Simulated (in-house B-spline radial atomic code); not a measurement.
Inner levels of actinium as electrons are removed. A shift is the extra binding of the orbital against the neutral atom ([Rn] 6d1 7s2). The density at the nucleus is averaged over the nuclear charge. Computed with a radial B-spline atomic code at the basis-set limit: Dirac-Hartree-Fock, average of the configuration, finite nuclei.

```json
{"ion": "Ac", "configuration": "[Rn] 6d1 7s2", "shift of 5d3/2 (eV)": "0", "shift of 3s1/2 (eV)": "0", "shift of 3d5/2 (eV)": "0", "radius of 5d3/2 (bohr)": "0.94479", "radius of 3s1/2 (bohr)": "0.15444", "radius of 3d5/2 (bohr)": "0.14643", "Σ<r²> (bohr²)": "116.45", "change of density at nucleus (bohr⁻³)": "-"}
{"ion": "Ac+", "configuration": "[Rn] 7s2", "shift of 5d3/2 (eV)": "7.0347", "shift of 3s1/2 (eV)": "7.1055", "shift of 3d5/2 (eV)": "7.0961", "radius of 5d3/2 (bohr)": "0.94493", "radius of 3s1/2 (bohr)": "0.15444", "radius of 3d5/2 (bohr)": "0.14643", "Σ<r²> (bohr²)": "90.968", "change of density at nucleus (bohr⁻³)": "77.54"}
{"ion": "Ac2+", "configuration": "[Rn] 7s1", "shift of 5d3/2 (eV)": "13.782", "shift of 3s1/2 (eV)": "13.9", "shift of 3d5/2 (eV)": "13.9", "radius of 5d3/2 (bohr)": "0.94471", "radius of 3s1/2 (bohr)": "0.15444", "radius of 3d5/2 (bohr)": "0.14643", "Σ<r²> (bohr²)": "69.253", "change of density at nucleus (bohr⁻³)": "-12.77"}
{"ion": "Ac3+", "configuration": "[Xe] 4f14 5d10 6s2 6p6", "shift of 5d3/2 (eV)": "21.323", "shift of 3s1/2 (eV)": "21.52", "shift of 3d5/2 (eV)": "21.533", "radius of 5d3/2 (bohr)": "0.94437", "radius of 3s1/2 (bohr)": "0.15444", "radius of 3d5/2 (bohr)": "0.14643", "Σ<r²> (bohr²)": "52.285", "change of density at nucleus (bohr⁻³)": "-144.37"}
{"ion": "Ac4+", "configuration": "[Xe] 4f14 5d10 6s2 6p5", "shift of 5d3/2 (eV)": "34.367", "shift of 3s1/2 (eV)": "34.996", "shift of 3d5/2 (eV)": "35.014", "radius of 5d3/2 (bohr)": "0.94155", "radius of 3s1/2 (bohr)": "0.15444", "radius of 3d5/2 (bohr)": "0.14643", "Σ<r²> (bohr²)": "46.767", "change of density at nucleus (bohr⁻³)": "-78.1"}
{"ion": "Ac5+", "configuration": "[Xe] 4f14 5d10 6s2 6p4", "shift of 5d3/2 (eV)": "48.047", "shift of 3s1/2 (eV)": "49.213", "shift of 3d5/2 (eV)": "49.238", "radius of 5d3/2 (bohr)": "0.9384", "radius of 3s1/2 (bohr)": "0.15444", "radius of 3d5/2 (bohr)": "0.14643", "Σ<r²> (bohr²)": "41.82", "change of density at nucleus (bohr⁻³)": "-7.56"}
{"ion": "Ac6+", "configuration": "[Xe] 4f14 5d10 6s2 6p3", "shift of 5d3/2 (eV)": "62.313", "shift of 3s1/2 (eV)": "64.128", "shift of 3d5/2 (eV)": "64.162", "radius of 5d3/2 (bohr)": "0.93495", "radius of 3s1/2 (bohr)": "0.15444", "radius of 3d5/2 (bohr)": "0.14643", "Σ<r²> (bohr²)": "37.33", "change of density at nucleus (bohr⁻³)": "66.94"}
{"ion": "Ac7+", "configuration": "[Xe] 4f14 5d10 6s2 6p2", "shift of 5d3/2 (eV)": "77.127", "shift of 3s1/2 (eV)": "79.706", "shift of 3d5/2 (eV)": "79.751", "radius of 5d3/2 (bohr)": "0.93124", "radius of 3s1/2 (bohr)": "0.15444", "radius of 3d5/2 (bohr)": "0.14642", "Σ<r²> (bohr²)": "33.218", "change of density at nucleus (bohr⁻³)": "145.07"}
{"ion": "Ac8+", "configuration": "[Xe] 4f14 5d10 6s2 6p1", "shift of 5d3/2 (eV)": "92.459", "shift of 3s1/2 (eV)": "95.919", "shift of 3d5/2 (eV)": "95.978", "radius of 5d3/2 (bohr)": "0.92731", "radius of 3s1/2 (bohr)": "0.15444", "radius of 3d5/2 (bohr)": "0.14642", "Σ<r²> (bohr²)": "29.423", "change of density at nucleus (bohr⁻³)": "226.61"}
{"ion": "Ac9+", "configuration": "[Xe] 4f14 5d10 6s2", "shift of 5d3/2 (eV)": "108.28", "shift of 3s1/2 (eV)": "112.74", "shift of 3d5/2 (eV)": "112.82", "radius of 5d3/2 (bohr)": "0.92318", "radius of 3s1/2 (bohr)": "0.15443", "radius of 3d5/2 (bohr)": "0.14642", "Σ<r²> (bohr²)": "25.902", "change of density at nucleus (bohr⁻³)": "311.12"}
{"ion": "Ac10+", "configuration": "[Xe] 4f14 5d10 6s1", "shift of 5d3/2 (eV)": "126.01", "shift of 3s1/2 (eV)": "131.69", "shift of 3d5/2 (eV)": "131.89", "radius of 5d3/2 (bohr)": "0.91762", "radius of 3s1/2 (bohr)": "0.15444", "radius of 3d5/2 (bohr)": "0.14642", "Σ<r²> (bohr²)": "23.227", "change of density at nucleus (bohr⁻³)": "-698.56"}
{"ion": "Ac11+", "configuration": "[Xe] 4f14 5d10", "shift of 5d3/2 (eV)": "144.16", "shift of 3s1/2 (eV)": "151.21", "shift of 3d5/2 (eV)": "151.54", "radius of 5d3/2 (bohr)": "0.91199", "radius of 3s1/2 (bohr)": "0.15444", "radius of 3d5/2 (bohr)": "0.14641", "Σ<r²> (bohr²)": "20.703", "change of density at nucleus (bohr⁻³)": "-1797.86"}
{"ion": "Ac12+", "configuration": "[Xe] 4f14 5d9", "shift of 5d3/2 (eV)": "167.86", "shift of 3s1/2 (eV)": "179.4", "shift of 3d5/2 (eV)": "179.75", "radius of 5d3/2 (bohr)": "0.89981", "radius of 3s1/2 (bohr)": "0.15443", "radius of 3d5/2 (bohr)": "0.14641", "Σ<r²> (bohr²)": "19.405", "change of density at nucleus (bohr⁻³)": "-1643.31"}
{"ion": "Ac13+", "configuration": "[Xe] 4f14 5d8", "shift of 5d3/2 (eV)": "192.07", "shift of 3s1/2 (eV)": "208.41", "shift of 3d5/2 (eV)": "208.77", "radius of 5d3/2 (bohr)": "0.88852", "radius of 3s1/2 (bohr)": "0.15442", "radius of 3d5/2 (bohr)": "0.1464", "Σ<r²> (bohr²)": "18.177", "change of density at nucleus (bohr⁻³)": "-1478.67"}
{"ion": "Ac14+", "configuration": "[Xe] 4f14 5d7", "shift of 5d3/2 (eV)": "216.77", "shift of 3s1/2 (eV)": "238.21", "shift of 3d5/2 (eV)": "238.59", "radius of 5d3/2 (bohr)": "0.8777", "radius of 3s1/2 (bohr)": "0.15441", "radius of 3d5/2 (bohr)": "0.14639", "Σ<r²> (bohr²)": "17.01", "change of density at nucleus (bohr⁻³)": "-1303.69"}
{"ion": "Ac15+", "configuration": "[Xe] 4f14 5d6", "shift of 5d3/2 (eV)": "241.95", "shift of 3s1/2 (eV)": "268.78", "shift of 3d5/2 (eV)": "269.19", "radius of 5d3/2 (bohr)": "0.8673", "radius of 3s1/2 (bohr)": "0.1544", "radius of 3d5/2 (bohr)": "0.14638", "Σ<r²> (bohr²)": "15.901", "change of density at nucleus (bohr⁻³)": "-1118.9"}
{"ion": "Ac16+", "configuration": "[Xe] 4f14 5d5", "shift of 5d3/2 (eV)": "267.6", "shift of 3s1/2 (eV)": "300.12", "shift of 3d5/2 (eV)": "300.55", "radius of 5d3/2 (bohr)": "0.8573", "radius of 3s1/2 (bohr)": "0.15439", "radius of 3d5/2 (bohr)": "0.14636", "Σ<r²> (bohr²)": "14.842", "change of density at nucleus (bohr⁻³)": "-924.17"}
{"ion": "Ac17+", "configuration": "[Xe] 4f14 5d4", "shift of 5d3/2 (eV)": "293.7", "shift of 3s1/2 (eV)": "332.21", "shift of 3d5/2 (eV)": "332.67", "radius of 5d3/2 (bohr)": "0.84765", "radius of 3s1/2 (bohr)": "0.15438", "radius of 3d5/2 (bohr)": "0.14635", "Σ<r²> (bohr²)": "13.831", "change of density at nucleus (bohr⁻³)": "-719.62"}
{"ion": "Ac18+", "configuration": "[Xe] 4f14 5d3", "shift of 5d3/2 (eV)": "320.26", "shift of 3s1/2 (eV)": "365.03", "shift of 3d5/2 (eV)": "365.53", "radius of 5d3/2 (bohr)": "0.83833", "radius of 3s1/2 (bohr)": "0.15437", "radius of 3d5/2 (bohr)": "0.14634", "Σ<r²> (bohr²)": "12.864", "change of density at nucleus (bohr⁻³)": "-505.34"}
{"ion": "Ac19+", "configuration": "[Xe] 4f14 5d2", "shift of 5d3/2 (eV)": "347.26", "shift of 3s1/2 (eV)": "398.59", "shift of 3d5/2 (eV)": "399.13", "radius of 5d3/2 (bohr)": "0.82932", "radius of 3s1/2 (bohr)": "0.15436", "radius of 3d5/2 (bohr)": "0.14632", "Σ<r²> (bohr²)": "11.936", "change of density at nucleus (bohr⁻³)": "-281.38"}
{"ion": "Ac20+", "configuration": "[Xe] 4f14 5d1", "shift of 5d3/2 (eV)": "374.68", "shift of 3s1/2 (eV)": "432.87", "shift of 3d5/2 (eV)": "433.45", "radius of 5d3/2 (bohr)": "0.82059", "radius of 3s1/2 (bohr)": "0.15434", "radius of 3d5/2 (bohr)": "0.1463", "Σ<r²> (bohr²)": "11.047", "change of density at nucleus (bohr⁻³)": "-47.83"}
```

Cost: 21 timed runs behind this needed 1.1 to 4 s of wall time each (median 1.6 s), on one thread (processor not recorded).
